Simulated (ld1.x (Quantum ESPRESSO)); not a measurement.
**Am: excitation energies, all-electron against TM**

```
Element                 : Am
Generator               : ld1.x (Quantum ESPRESSO) 7.5
Type                    : norm-conserving Troullier–Martins (Kleinman–Bylander form)
Functional              : LDA (PZ)
Relativity              : fully relativistic
Frozen core             : [Rn]
Valence charge          : 9
Reference configuration : 5f7 6d0 7s2 7p0
Partial waves           : 7s (bound): rc 2.75 bohr; 7p (bound, empty): rc 3.15 bohr; 6d (bound, empty): rc 2.50 bohr; 5f (bound): rc 1.15 bohr
Local potential         : all-electron potential smoothed inside 1.20 bohr (lloc = -1)
Core correction         : Bessel-smoothed model core inside 0.55 bohr
```

Open shells are filled in proportion to 2j + 1 (rel_dist='average').

Energies are relative to the spin-unpolarised reference configuration 5f7 6d0 7s2 7p0; without spin polarisation the order of configurations can differ from experiment.

```json
{"valence configuration": "5f7 6d0 7s1 7p0", "charge": "+1", "ΔE all-electron (eV)": "6.664", "error AE − PS (meV)": "-9.0"}
{"valence configuration": "5f7 6d0 7s0 7p0", "charge": "+2", "ΔE all-electron (eV)": "18.818", "error AE − PS (meV)": "-83"}
{"valence configuration": "5f6 6d0 7s0 7p0", "charge": "+3", "ΔE all-electron (eV)": "41.507", "error AE − PS (meV)": "-881"}
{"valence configuration": "5f7 6d0.5 7s1.5 7p0", "charge": "0", "ΔE all-electron (eV)": "1.355", "error AE − PS (meV)": "-1.3"}
{"valence configuration": "5f5 6d0 7s0 7p0", "charge": "+4", "ΔE all-electron (eV)": "78.451", "error AE − PS (meV)": "-3531"}
{"valence configuration": "5f6 6d0 7s2 7p0", "charge": "+1", "ΔE all-electron (eV)": "7.908", "error AE − PS (meV)": "-444"}
```

**Question.** What are ΔE and the potential's error for 5f7 6d1 7s1 7p0?

**Answer.** ΔE = 2.724 eV all-electron; the error (AE − PS) is -4.3 meV.

Levels in the configuration 5f7 6d1 7s1 7p0:

```json
{"level": "5f j=5/2", "all-electron (eV)": "-2.825", "pseudo (eV)": "-2.755"}
{"level": "5f j=7/2", "all-electron (eV)": "-1.675", "pseudo (eV)": "-1.611"}
{"level": "6d j=3/2", "all-electron (eV)": "-1.444", "pseudo (eV)": "-1.440"}
{"level": "6d j=5/2", "all-electron (eV)": "-1.060", "pseudo (eV)": "-1.059"}
{"level": "7s j=1/2", "all-electron (eV)": "-3.963", "pseudo (eV)": "-3.969"}
```

These tests converged, but a pseudo level misses the all-electron one widely, so the file describes the atom poorly there or has found another state: 5f6 6d0 7s0 7p0: empty 6d by 5.2 eV; 5f5 6d0 7s0 7p0: 5f by 3.8 eV (a node warning on the way).

Note: ghost states, extra bound levels that the all-electron valence spectrum of the same l lacks: s at -376.9 eV, p1/2 at -207.1 eV, p3/2 at -92.1 eV, s at -85.8 eV, p3/2 at -14.2 eV and 2 more. A true bound ghost makes a file unfit for plane-wave use.

Cost: the calculation behind this took 4.4 s on one thread (processor not recorded).
